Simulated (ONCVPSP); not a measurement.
How hard is this thorium (Th) ONCV potential?

```json
{
 "Element": "Th (Z = 90)",
 "Generator": "ONCVPSP 4.0.1",
 "Type": "optimised norm-conserving Vanderbilt (ONCV)",
 "Functional": "LDA (Perdew-Wang 92)",
 "Relativity": "scalar-relativistic",
 "Frozen core": "[Xe] 4f14 5d10",
 "Valence charge": "12",
 "Reference configuration": "6s2 6p6 6d2 7s2",
 "Partial waves": "6s+7s: rc 2.90 bohr, ncon 3, nbas 7, qcut 4.7 1/bohr, 2 projectors; 6p: rc 2.10 bohr, ncon 4, nbas 8, qcut 3.5 1/bohr, 1 projector; 6d: rc 2.75 bohr, ncon 4, nbas 8, qcut 3.8 1/bohr, 3 projectors, debl 1.8 Ha; f scattering state at 0.35 Ha: rc 2.50 bohr, ncon 4, nbas 7, qcut 3.9 1/bohr, 2 projectors, debl 1.1 Ha",
 "Local potential": "polynomial inside 1.75 bohr (lpopt 5, dvloc0 4 Ha)",
 "Core correction": "Teter function fitted to the true core (icmod 2), fcfact 0.25"
}
```

In the f channel the program set the typed energies aside and used -0.147, 0.953 Ha.

**Question.** For each optimised wave give the share of its norm inside rc, the residual kinetic energy above qcut (Ha) and the cutoffs (Ha) for errors of 10, 1, 0.1 and 0.01 mHa per electron.

**Answer.**

```json
{"wave": "6s", "norm inside rc": "0.989", "residual KE": "1.6e-07", "10 mHa": "2.4", "1 mHa": "6.1", "0.1 mHa": "7.8", "0.01 mHa": "8.9"}
{"wave": "7s", "norm inside rc": "0.184", "residual KE": "3.7e-07", "10 mHa": "2.1", "1 mHa": "6.2", "0.1 mHa": "8.1", "0.01 mHa": "9.3"}
{"wave": "6p", "norm inside rc": "0.679", "residual KE": "6.9e-03", "10 mHa": "4.3", "1 mHa": "35.7", "0.1 mHa": "46.5", "0.01 mHa": "61.3"}
{"wave": "6d", "norm inside rc": "0.443", "residual KE": "1.4e-05", "10 mHa": "3.1", "1 mHa": "4.3", "0.1 mHa": "5.3", "0.01 mHa": "10.7"}
{"wave": "d projector 2", "norm inside rc": "0.170", "residual KE": "1.4e-04", "10 mHa": "4.3", "1 mHa": "5.3", "0.1 mHa": "9.6", "0.01 mHa": "33.4"}
{"wave": "d projector 3", "norm inside rc": "0.191", "residual KE": "5.3e-03", "10 mHa": "6.6", "1 mHa": "9.2", "0.1 mHa": "18.9", "0.01 mHa": "38.0"}
{"wave": "f projector 1", "norm inside rc": "0.886", "residual KE": "2.8e-01", "10 mHa": "29.0", "1 mHa": "34.2", "0.1 mHa": "47.0", "0.01 mHa": "73.8"}
{"wave": "f projector 2", "norm inside rc": "0.133", "residual KE": "2.0e-01", "10 mHa": "13.2", "1 mHa": "31.0", "0.1 mHa": "38.4", "0.01 mHa": "42.3"}
```

The occupied waves need 36 Ha and 47 Ha for 1 and 0.1 mHa. Note: no bound ghost flagged; GHOST(+) flagged for s at 68.3 eV.

The ONCVPSP run behind this needed 4.4 s on one thread (processor not recorded).
